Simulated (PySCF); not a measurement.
## Core binding energy against partial charge

Species: AlMe2(dmp), C7H18AlN.
Cartesian coordinates in Å at the PBE0-D3(BJ)/def2-SVP level; atoms count from 1:
```xyz
27
C7H18AlN angstrom
Al     0.773    0.754    0.499
C      0.491    0.695    2.463
H     -0.573    0.726    2.761
H      0.962    1.578    2.931
H      0.945   -0.187    2.947
C      2.611    0.342   -0.119
H      2.751    0.399   -1.212
H      2.947   -0.659    0.205
H      3.327    1.056    0.326
C     -0.415    2.029   -0.500
C     -1.465    1.184   -1.237
C     -1.704   -0.132   -0.506
N     -0.425   -0.828   -0.236
C     -0.605   -1.909    0.732
C      0.159   -1.358   -1.470
H     -0.915    2.683    0.237
H      0.100    2.705   -1.202
H     -1.138    0.972   -2.269
H     -2.442    1.689   -1.344
H     -2.163    0.074    0.474
H     -2.387   -0.810   -1.054
H      0.367   -2.370    0.956
H     -1.285   -2.687    0.338
H     -1.019   -1.507    1.666
H      0.356   -0.545   -2.179
H     -0.522   -2.089   -1.943
H      1.115   -1.847   -1.244
```

Binding energies: delta-SCF UKS SCAN, pcX-2 on the ionised atom, pcseg-1 elsewhere, spin-free X2C (PySCF 2.14.0). Charges: PBE0/pcSseg-1 (pcSseg-2 on Al) ground-state density, for the ionised atom.

```tsv
atom	environment	C 1s (eV)	Mulliken (e)	IAO (e)	Hirshfeld (e)	ESP (e)
C2	carbon bonded to Al and 3 H	288.66	-0.697	-0.798	-0.293	-0.773
C10	carbon bonded to Al, C and 2 H	288.67	-0.562	-0.631	-0.234	-0.652
C11	carbon bonded to 2 C and 2 H	290.39	-0.221	-0.240	-0.074	+0.175
C12	carbon bonded to C, N and 2 H	291.54	-0.056	-0.151	-0.014	-0.337
C14	carbon bonded to N and 3 H	291.92	-0.086	-0.296	-0.051	-0.453
```

How well does each charge scheme correlate with the binding energies over these sites?

Mulliken: r = 0.97, slope 5.2 eV per e; Hirshfeld: r = 0.94, slope 11.8 eV per e; IAO: r = 0.89, slope 4.9 eV per e; ESP: r = 0.47, slope 2.0 eV per e. On 5 points no scheme stands out.

The point-charge model writes a binding energy as kq + V + constant, with V the potential of the other atoms' charges at the site. What does it give with the IAO charges?

V = Σ 14.40 eV Å × q/r over all other atoms: +8.85 eV at C2, +6.10 eV at C10, +1.04 eV at C11, +1.18 eV at C12, +4.46 eV at C14. Fitting binding energy − V to q gives k = 16.3 eV per e and leaves an rms residual of 0.32 eV, against 0.64 eV for the fit on q alone. The model has no term for differences in relaxation between sites.

One conformer (not necessarily the lowest) at the PBE0-D3(BJ)/def2-SVP geometry, without solvent, vibrations or thermal averaging.

Of two timed runs behind this (inputs of 27 atoms), the shorter took 88 s of wall time and the longer 3.4 min, on one thread of Arm Neoverse V1. Among them: PBE0/pcSseg-1 Al:pcSseg-2 NMR shielding, 88 s. The hosts were shared with other jobs.
